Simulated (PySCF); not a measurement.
Choosing a molecule for a target property.

All species are isolated and taken at one optimised geometry, non-relativistic unless stated; the electronic structure was computed with PySCF and density fitting.

Dipoles, sizes and rotational constants follow the conformer. The torsions of the flexible species, by atom-mapped SMILES:
- `[CH2:1]=[CH:2][C:3]([CH3:4])([CH:5]=[CH2:6])[O:7][CH3:8]`: C1–C2–C3–C4 80°, C2–C3–C5–C6 106°, C2–C3–O7–C8 180°
- `[CH3:1][CH2:2][P@H:3](=[O:4])[c:5]1[cH:6][cH:7][cH:8][n:9][cH:10]1`: C1–C2–P3–O4 -179°, C2–P3–C5–C6 102°
- `[CH3:1][SiH2:2]/[C:3]([CH:4]=[O:5])=[CH:6]/[C:7]([F:8])([F:9])[F:10]`: C1–Si2–C3–C4 78°, Si2–C3–C4–O5 -21°, C3–C6–C7–F8 -173°
- `[CH3:1][O:2][C:3](=[O:4])[O:5][CH2:6][CH:7]([CH3:8])[CH3:9]`: C1–O2–C3–O4 1°, O2–C3–O5–C6 178°, C3–O5–C6–C7 -80°, O5–C6–C7–C8 -61°
- `[CH3:1][c:2]1[cH:3][p:4]([CH2:5][OH:6])[cH:7][c:8]1[SiH3:9]`: C3–P4–C5–O6 49°, H–O6–C5–P4 -53°
- `[CH2:1]=[CH:2][C:3](=[O:4])[C:5]([CH3:6])([CH3:7])[CH3:8]`: C1–C2–C3–O4 0°, C2–C3–C5–C6 61°

Question: Wanted: dipole moment between 2 D and 2.5 D (PBE0/pcSseg-1) and HOMO–LUMO gap below 8 eV (PBE0/pcSseg-1), at GFN2-xTB geometries. Which candidate meets both?
A. `C=CC(C)(C=C)OC`
B. `C[SiH2]/C(C=O)=C/C(F)(F)F`
C. `CC[P@H](=O)C1=CC=CN=C1`
D. `CC(C)COC(=O)OC`

Answer: B. Computed values:
| species | dipole moment | HOMO–LUMO gap |
| --- | --- | --- |
| CC(C)COC(=O)OC | 0.34 D | 9.55 eV |
| C=CC(C)(C=C)OC | 1.27 D | 7.38 eV |
| C[SiH2]/C(C=O)=C/C(F)(F)F | 2.38 D | 5.34 eV |
| CC[P@H](=O)C1=CC=CN=C1 | 2.68 D | 6.23 eV |

Question: Wanted: HOMO energy between -7.8 eV and -7.2 eV (PBE0/pcSseg-1) and smallest rotational constant below 1 GHz (GFN2-xTB), at GFN2-xTB geometries. Which candidate meets both?
A. `C=CC(=O)C(C)(C)C`
B. `C[SiH2]/C(C=O)=C/C(F)(F)F`
C. `CC[P@H](=O)C1=CC=CN=C1`
D. `C=CC(C)(C=C)OC`
E. `CC1=CP(CO)C=C1[SiH3]`

Answer: C. Computed values:
| species | HOMO energy | smallest rotational constant |
| --- | --- | --- |
| C[SiH2]/C(C=O)=C/C(F)(F)F | -7.97 eV | 0.557 GHz |
| CC[P@H](=O)C1=CC=CN=C1 | -7.54 eV | 0.661 GHz |
| C=CC(C)(C=C)OC | -7.27 eV | 1.399 GHz |
| C=CC(=O)C(C)(C)C | -7.17 eV | 1.321 GHz |
| CC1=CP(CO)C=C1[SiH3] | -6.77 eV | 0.719 GHz |

Run times: 6 timed runs behind this (PBE0/pcSseg-1 NMR shielding; inputs of 17 to 21 atoms) took 30 s to 2.2 min of wall time each (median 50 s), on one thread of Arm Neoverse N1 or Arm Neoverse V1 (where recorded). Some hosts were shared, so the times are rough.
